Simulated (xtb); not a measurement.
xtb input (GFN2-xTB):

```bash
xtb mol.xyz --gfn 2 --ohess tight --chrg -1 --uhf 0
```
mol.xyz:
```
5

B     -0.37180063     0.17785597    -0.46162525
H     -1.08394820    -0.28005433    -1.34859561
O     -0.24256111     1.41459978    -0.44069371
Se     0.49376883    -1.13114184     0.71545385
H      1.17863484    -0.13448077     1.54338869
```

The B–Se bond of the starting structure breaks during the optimisation, so the results are for a near-linear ion–molecule complex, O≡B–H···SeH⁻. End of the output:

```
   ------------------------------------------------------------------------
    298.15    0.713364E-02    0.278165E-01    0.371118E-01   -0.929525E-02
   ------------------------------------------------------------------------

         :::::::::::::::::::::::::::::::::::::::::::::::::::::
         ::                  THERMODYNAMIC                  ::
         :::::::::::::::::::::::::::::::::::::::::::::::::::::
         :: total free energy          -9.813600613071 Eh   ::
         ::.................................................::
         :: total energy               -9.804305365253 Eh   ::
         :: zero point energy           0.020682871831 Eh   ::
         :: G(RRHO) w/o ZPVE           -0.029978119648 Eh   ::
         :: G(RRHO) contrib.           -0.009295247817 Eh   ::
         :::::::::::::::::::::::::::::::::::::::::::::::::::::

optimized geometry written to: xtbopt.xyz

           -------------------------------------------------
          | TOTAL ENERGY               -9.804305365253 Eh   |
          | TOTAL ENTHALPY             -9.776488856482 Eh   |
          | TOTAL FREE ENERGY          -9.813600613071 Eh   |
          | GRADIENT NORM               0.000797457111 Eh/α |
          | HOMO-LUMO GAP               4.349734182948 eV   |
           -------------------------------------------------

------------------------------------------------------------------------
------------------------------------------------------------------------
 total:
 SCF:
 ANC optimizer:
 analytical hessian:
```
